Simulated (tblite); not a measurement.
Compound: C5H12S2Si.
Cartesian coordinates in Å at the GFN2-xTB level; atoms count from 1:
```
atom  x, y, z in Å
C1    -2.0446    1.6014   -0.6216
C2    -0.7726    0.8015   -0.3992
C3    -1.0767   -0.5712    0.1924
C4     0.1380   -1.4100    0.5880
C5     1.0663   -1.8068   -0.5484
S6     2.0420   -0.4676   -1.3478
Si7    2.2648    1.0371    0.1662
S8     0.3330    1.7831    0.7178
H9    -1.8110    2.5714   -1.0527
H10   -2.5612    1.7605    0.3221
H11   -2.7065    1.0660   -1.2997
H12   -0.2371    0.6959   -1.3441
H13   -1.6680   -1.1226   -0.5446
H14   -1.6942   -0.4341    1.0839
H15    0.7052   -0.8897    1.3642
H16   -0.2300   -2.3405    1.0313
H17    0.5064   -2.2589   -1.3671
H18    1.8008   -2.5280   -0.1877
H19    2.8997    0.4677    1.3452
H20    3.0405    2.0555   -0.5109
```

Method: GFN2-xTB as coded in tblite; computed harmonic values from a numerical Hessian at the method's own geometry, unscaled. Against measured fundamentals such values can be off by several per cent, at times by over 20. Modes of hydrogen on silicon can be 10 to 20 % off. One conformer, not necessarily the lowest.

Harmonic wavenumbers (cm⁻¹): 76.7, 111.3, 122.6, 190.4, 214.2, 223.3, 277.9, 301.2, 349.2, 394.0, 469.2, 483.3, 504.2, 544.7, 568.5, 624.6, 657.4, 685.0, 757.8, 840.1, 857.3, 886.4, 975.8, 1001.0, 1051.2, 1096.5, 1104.8, 1118.2, 1157.5, 1212.0, 1216.1, 1263.6, 1277.3, 1284.1, 1347.4, 1354.9, 1408.7, 1449.4, 1468.9, 1478.8, 1482.4, 1493.8, 2315.0, 2387.3, 2947.1, 2953.2, 2959.1, 2968.1, 2974.1, 2977.6, 2995.7, 3021.7, 3039.1, 3047.3.

A = 1563, B = 1094, C = 810.9 MHz; mass 164.015 u (most abundant isotopes); point group C1, symmetry number 1.

**Question.** What is the zero-point energy?

**Answer.** Half the sum of the wavenumbers: 34984 cm⁻¹ = 100.02 kcal/mol.

**Question.** Entropy at 350 K, 1 bar (ideal gas, RRHO, classical rotation)?

**Answer.** Translation 42.02, rotation 30.31, vibration 33.03: S = 105.4 cal/(mol K).

**Question.** And Cp and H(350 K) − H(0)?

**Answer.** Cp = 46.32 cal/(mol K), of which vibrations give 38.37 (their classical limit is 54 R = 107.3); H(350 K) − H(0) = 9.30 kcal/mol without the zero-point energy, 6.52 from vibrations.

**Question.** How do the functions run with temperature in this model?

**Answer.** 
```csv
T (K),S (cal/(mol K)),Cp (cal/(mol K)),H − H(0) (kcal/mol),G − H(0) (kcal/mol),ln q(vib)
150,76.8,23.9,2.24,-9.28,2.11
250,91.7,35.4,5.21,-17.71,4.61
298.15,98.4,40.8,7.04,-22.29,5.87
400,111.9,51.3,11.74,-33.01,8.59
600,135.9,67.5,23.73,-57.84,13.96
900,166.5,83.1,46.51,-103.36,21.62
```

q(vib) and H(0) count from the zero-point level.

**Question.** What must be added to the electronic energy to get the Gibbs energy at 350 K and 1 bar?

**Answer.** ZPE + [H(350 K) − H(0)] − T·S = 100.02 + 9.30 − 36.87 = 72.45 kcal/mol.

**Question.** Blend soft modes into free rotors: weight 1/[1 + (100 cm⁻¹/ν̃)⁴] for the oscillator and the rest for a rotor with moment μB/(μ + B), μ = h/(8π²ν), B = 10⁻⁴⁴ kg m². What vibrational entropy results?

**Answer.** 31.86 cal/(mol K) in place of 33.03, which changes −T·S at 350 K by +0.41 kcal/mol.

**Question.** Which modes carry the vibrational entropy at 350 K?

**Answer.** 76.7 cm⁻¹: 4.29; 111.3 cm⁻¹: 3.56; 122.6 cm⁻¹: 3.37; 190.4 cm⁻¹: 2.52; 214.2 cm⁻¹: 2.30; 223.3 cm⁻¹: 2.23 cal/(mol K); the other 48 give 14.76 together.

Hindered rotation and anharmonicity are outside this model. Other conformers, if any are populated, would add a mixing term that is left out. The structure is chiral; the term R ln 2 for an equal mix with its mirror image is left out.

The run took 1.8 s of wall time on one thread, Arm Neoverse N1 (aarch64), shared host with 64 logical CPUs at a one-minute load of 61. The figure is for the frequency step alone.
